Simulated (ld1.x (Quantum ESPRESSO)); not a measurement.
# Scattering properties, TM potential for Np

```
Element                 : Np
Generator               : ld1.x (Quantum ESPRESSO) 7.5
Type                    : norm-conserving Troullier–Martins (Kleinman–Bylander form)
Functional              : PBE
Relativity              : scalar-relativistic
Frozen core             : [Xe] 4f14 5d10
Valence charge          : 15
Reference configuration : 5f4 6s2 6p6 6d1 7s2 7p0
Partial waves           : 6s (bound): rc 2.25 bohr; 6d (bound): rc 2.50 bohr; 5f (bound): rc 1.15 bohr; 6p (bound): rc 2.20 bohr
Local potential         : the p channel
Core correction         : a·sin(br)/r model core inside 1.10 bohr
```

Occupied shells without a wave of their own: 7s. They enter only through the test configuration that unscreens the potential, and ld1.x also counts them in the model core charge.

The phase is arctan(r·u′/u) with u = r·R(r), unwrapped; energies in Ry, scanned from -6 to 5 Ry. A pole is an energy at which the radial function vanishes at the test radius. The pseudo phase is shifted by a multiple of π to meet the all-electron one at the reference energy, and phase errors are pseudo minus all-electron; the curves can meet again beyond the range given. Levels narrower than the energy grid can be missing from the lists of poles.

Question: For each channel, where are the poles, and over which energies does the pseudopotential scatter like the atom?

Answer:

| channel | radius (bohr) | reference energy (Ry) | poles, all-electron | poles, pseudo | unbroken range about the reference energy with phases within 0.05 rad | phase error 1 Ry above the reference energy (rad) |
| --- | --- | --- | --- | --- | --- | --- |
| s | 2.71 | -3.67 | -3.54, 3.89 | -3.54, 2.32 | below -1.0 | -0.005 |
| p | 2.71 | -1.76 | -1.30 | -1.30, 5.00 | below 0.9 | -0.004 |
| d | 2.71 | -0.17 | 1.43 | 1.38 | below 3.2 | -0.004 |
| f | 2.71 | -0.31 | -0.14 | -0.14 | below 1.9 | +0.002 |

The potential misses its own reference levels by up to 0.7 eV. ld1.x takes every shell without a wave as core, so the model core holds the 7s electrons as well and exchange and correlation see them twice. This cancels in the reference configuration, but the file is broken for other ones, and its errors say nothing about a proper core correction.

Phases in the s channel:

```csv
E (Ry),all-electron,pseudo
-6.00,1.392,1.391
-5.48,1.377,1.376
-4.96,1.353,1.352
-4.44,1.306,1.304
-3.92,0.981,0.975
-3.40,-1.646,-1.647
-2.88,-1.745,-1.748
-2.36,-1.794,-1.801
-1.84,-1.844,-1.857
-1.32,-1.909,-1.939
-0.80,-2.016,-2.093
-0.28,-2.231,-2.509
0.24,-2.794,-3.650
0.76,-3.787,-4.322
1.28,-4.282,-4.540
1.80,-4.476,-4.645
2.32,-4.574,-4.713
2.84,-4.635,-4.768
3.36,-4.678,-4.823
3.88,-4.712,-4.894
4.40,-4.741,-5.013
4.92,-4.769,-5.321
```

The calculation behind this took 2.5 s on one thread (processor not recorded).
